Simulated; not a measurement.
All-electron atom: the tungsten ion W2+ in [Xe] 4f14 5d4 (the NIST ground configuration). Method: scalar-relativistic Kohn-Sham, r2SCAN, spin-polarised, spherical densities, finite nucleus; open shells are filled with parallel spins first (spin-orbit coupling, left out, can overturn this in heavy ions); meta-GGA in the generalised Kohn-Sham scheme; Fermi nuclear charge, rms radius 5.3658 fm; computed with a radial shooting solver on a logarithmic mesh with Libxc functionals.

Unscreened Slater integrals over Kohn-Sham orbitals (cm^-1). They are taken over the spin-up orbitals.

| integral | value |
|---|---|
| F0(5d,5d) | 107660 |
| F2(5d,5d) | 55653 |
| F4(5d,5d) | 36564 |
| F0(5d,4f) | 139660 |
| F2(5d,4f) | 31378 |
| F4(5d,4f) | 14601 |
| G1(5d,4f) | 12196 |
| G3(5d,4f) | 10476 |
| G5(5d,4f) | 8123.1 |
| F0(5d,5p) | 125230 |
| F2(5d,5p) | 60081 |
| G1(5d,5p) | 70733 |
| G3(5d,5p) | 43480 |
| F0(5d,5s) | 130170 |
| G2(5d,5s) | 44380 |
| F0(4f,4f) | 332610 |
| F2(4f,4f) | 160430 |
| F4(4f,4f) | 101160 |
| F6(4f,4f) | 72922 |
| F0(4f,5p) | 192620 |
| F2(4f,5p) | 61138 |
| G2(4f,5p) | 27231 |
| G4(4f,5p) | 21822 |
| F0(4f,5s) | 218050 |
| G3(4f,5s) | 34341 |
| F0(5p,5p) | 157320 |
| F2(5p,5p) | 84731 |
| F0(5p,5s) | 168570 |
| G1(5p,5s) | 112270 |
| F0(5s,5s) | 183380 |

Derived for the open shells (J is the average intra-shell exchange parameter used in DFT+U). 5d: Racah B = F2/49 - 5 F4/441 = 721.2 cm^-1, C = 35 F4/441 = 2902 cm^-1, C/B = 4.02, F4/F2 = 0.657, J = (F2 + F4)/14 = 6587 cm^-1.

Cost: the run behind this took 0.28 s on one thread (processor not recorded).
